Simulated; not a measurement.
Coupled-cluster diagnostics for Au(NCMe)F (C2H3AuFN).

Geometry of the singlet (PBE0-D4/def2-SVP):

Cartesian coordinates in Å:
```
Au 0.905 1.117 2.399
N 0.282 0.341 0.739
C -0.093 -0.118 -0.250
C -0.562 -0.695 -1.491
H -0.838 0.104 -2.196
H -1.444 -1.325 -1.303
H 0.229 -1.312 -1.942
F 1.520 1.887 4.044
```

In the def2 sets Au takes a core potential; there is no spin–orbit coupling. Correlated methods freeze 4 core orbitals; core or outer-core shells of Au are correlated, in sets that lack core-valence functions.

(1) Estimate the CCSD(T) correlation energy, the shares of MP2 and (T), T1 and the reference's ⟨S²⟩ for: charge 0, singlet, own geometry in def2-TZVP; and the rough time on 4 threads of Arm Neoverse V2 on a shared host.

Results:

(1) 
| state | basis | correlation (eV) | MP2 share (%) | (T) share (%) | T1 | ⟨S²⟩ (pure) | wall time | remarks |
| --- | --- | --- | --- | --- | --- | --- | --- | --- |
| charge 0, singlet, own geometry | def2-TZVP | -33.515 | 98.5 | 3.7 | 0.018 | 0.00 (0.00) | 1.9 min | test for broken spin undecided |
Customary marks for T1 are 0.02 (closed shells), 0.045 (open shells) and about 0.05 (3d metals). T1 stays under 0.02 throughout.
